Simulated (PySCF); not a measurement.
These compounds are isomers of formula C6H9N3.

A. `InChI=1S/C6H9N3/c1-4-6-5(2)7-8-9(6)3/h4H,1H2,2-3H3`
B. SMILES CCc1ncnnc1C
C. SMILES c1n(CC=C)nnc1C
D. `c1(C)cn(C2CC2)nn1`
E. SMILES c1cn(C2CCC2)nn1

Spectrum 1. $^{13}$C{$^{1}$H} NMR (computed): δ 146.4 (C), 128.6 (CH), 32.5 (CH), 13.2 (CH3), 11.8 (CH2).

Spectrum 2. $^{13}$C{$^{1}$H} NMR (computed): δ 149.0 (C), 145.4 (CH), 127.0 (CH), 124.2 (CH2), 56.2 (CH2), 13.4 (CH3).

Spectrum 3. $^{13}$C{$^{1}$H} NMR (computed): δ 136.2 (CH), 129.5 (CH), 54.0 (CH), 32.9 (CH2), 14.5 (CH2).

Spectrum 4. $^{13}$C{$^{1}$H} NMR (computed): δ 146.7 (C), 137.2 (C), 129.1 (CH), 122.0 (CH2), 34.9 (CH3), 16.6 (CH3).

Spectrum 5. $^{13}$C{$^{1}$H} NMR (computed): δ 164.8 (C), 164.3 (C), 162.2 (CH), 30.4 (CH2), 22.4 (CH3), 10.9 (CH3).

- shieldings: GIAO PBE0/pcSseg-1
- geometry: GFN2-xTB
- program: PySCF
- equivalent nuclei averaged, no solvent model, one computed conformer, no relativistic terms

δ = σ(ref) − σ, references computed at the same level: $^{13}$C against TMS. Shifts are as computed. Against solution values, carbons near 30 ppm lie about +3 ppm off and those near 130 ppm about +5 ppm. Of 1211 compounds with measured shifts, 218 miss one by over three times the rms of a fit or turn the order of signals round; such compounds aren't used in these exercises.

Match each spectrum to its structure.

Results:

1–D, 2–C, 3–E, 4–A, 5–B.

- Spectrum 1 (D): 5 $^{13}$C signals; δC 32.5 is a three-membered-ring carbon; δC 13.2 is a methyl carbon on an aromatic ring.
- Spectrum 2 (C): 6 $^{13}$C signals; δC 145.4 is an alkene CH; δC 124.2 is a terminal =CH2 carbon.
- Spectrum 3 (E): 5 $^{13}$C signals; δC 54.0 is an sp3 CH bonded to N; δC 32.9 is an sp3 CH2 in a ring.
- Spectrum 4 (A): 6 $^{13}$C signals; δC 129.1 is an alkene CH; δC 122.0 is a terminal =CH2 carbon.
- Spectrum 5 (B): 6 $^{13}$C signals; δC 30.4 is an sp3 CH2 on an aromatic ring; δC 22.4 is a methyl carbon on an aromatic ring.

Run times: 5 timed runs behind this (PBE0/pcSseg-1 NMR shielding; inputs of 18 atoms) took 26 to 94 s of wall time each (median 34 s), on one thread of Arm Neoverse V2 (where recorded). Some hosts were shared with other jobs.
